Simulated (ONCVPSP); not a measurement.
An odd input for ONCVPSP 4.0.1 (Th)

Command:

```bash
oncvpsp.x < Th.dat > Th.out
```

Input:

```
# ATOM AND REFERENCE CONFIGURATION
# atsym  z   nc   nv     iexc    psfile
  Th 90.00   13    4        4      upf
#
#   n    l    f
    1    0    2.00
    2    0    2.00
    2    1    6.00
    3    0    2.00
    3    1    6.00
    3    2   10.00
    4    0    2.00
    4    1    6.00
    4    2   10.00
    4    3   14.00
    5    0    2.00
    5    1    6.00
    5    2   10.00
    6    0    2.00
    6    1    6.00
    6    2    2.00
    7    0    2.00
#
# PSEUDOPOTENTIAL AND OPTIMIZATION
# lmax
    3
#
#   l,   rc,      ep,       ncon, nbas, qcut
    0    2.40    0.00    5    9    4.20
    1    2.25    0.00    4    8    5.30
    2    3.20    0.00    4    7    3.10
    3    3.30    0.21    4    7    3.90
#
# LOCAL POTENTIAL
# lloc, lpopt,  rc(5),   dvloc0
    4    5    2.05    3.00
#
# VANDERBILT-KLEINMAN-BYLANDER PROJECTORs
# l, nproj, debl
    0    2    1.30
    1    2    2.80
    2    2    2.40
    3    2    3.30
#
# MODEL CORE CHARGE
# icmod, fcfact, rcfact
    2    0.01    0.00
#
# LOG DERIVATIVE ANALYSIS
# epsh1, epsh2, depsh
   -3.00    5.00    0.02
#
# OUTPUT GRID
# rlmax, drl
    6.00    0.01
#
# TEST CONFIGURATIONS
# ncnf
    4
# nvcnf
#   n    l    f
    4
    6    0    2.00
    6    1    6.00
    6    2    2.00
    7    0    1.00
#
    4
    6    0    2.00
    6    1    6.00
    6    2    2.00
    7    0    0.00
#
    4
    6    0    2.00
    6    1    6.00
    6    2    1.00
    7    0    0.00
#
    5
    6    0    2.00
    6    1    6.00
    6    2    2.00
    7    0    1.00
    7    1    1.00
#
```

This is an input that runs to its end, with one change: model core set to icmod 2, fcfact 0.01, rcfact 0.00.

Q: How does the run end?

A: The program runs through. Ghost flags: none; the largest excitation error among the 4 tests with output is 14.2 meV, against 10.5 meV for the unchanged input. Messages: WARNING this state with energy -0.13981860; WARNING wellstate: localized bound state found for n= 5 l= 3; WARNING will be used for the first projector.

```
   4   2 10.0000  -25.33421126
   4   3 14.0000  -12.94081823
   5   0  2.0000  -11.24251011
   5   1  6.0000   -7.83476272
   5   2 10.0000   -4.17006466
   6   0  2.0000   -2.50558719   -2.50621896   -6.32D-04
   6   1  6.0000   -1.66203459   -1.66191461    1.20D-04
   6   2  1.0000   -0.84059150   -0.84031648    2.75D-04

    Total energies and differences
      AE_ref= -2.64476124D+04  AE_tst= -2.64462200D+04  dif=  1.39D+00
      PS_ref= -3.59327378D+01  PS_tst= -3.45401245D+01  dif=  1.39D+00
      PSP excitation error= -2.59D-04

Test configuration 4

   n   l     f        eae           eps        diff
   1   0  2.0000-4044.82216153
   2   0  2.0000 -750.07687384
   2   1  6.0000 -627.36102880
   3   0  2.0000 -188.03030353
   3   1  6.0000 -153.78574792
   3   2 10.0000 -123.16245190
   4   0  2.0000  -47.31464726
   4   1  6.0000  -36.12419267
   4   2 10.0000  -24.54813786
   4   3 14.0000  -12.15480353
   5   0  2.0000  -10.45915760
   5   1  6.0000   -7.05237189
   5   2 10.0000   -3.38934028
   6   0  2.0000   -1.73518005   -1.73577391   -5.94D-04
   6   1  6.0000   -0.90534685   -0.90533651    1.03D-05
   6   2  2.0000   -0.15105667   -0.15092134    1.35D-04
   7   0  1.0000   -0.19143094   -0.19149297   -6.20D-05
   7   1  1.0000   -0.06830533   -0.06833348   -2.81D-05

    Total energies and differences
      AE_ref= -2.64476124D+04  AE_tst= -2.64474926D+04  dif=  1.20D-01
      PS_ref= -3.59327378D+01  PS_tst= -3.58129950D+01  dif=  1.20D-01
      PSP excitation error= -1.82D-05
```

Timing: of two timed runs behind this, the shorter took 11 s of wall time and the longer 12 s, on one thread (processor not recorded).
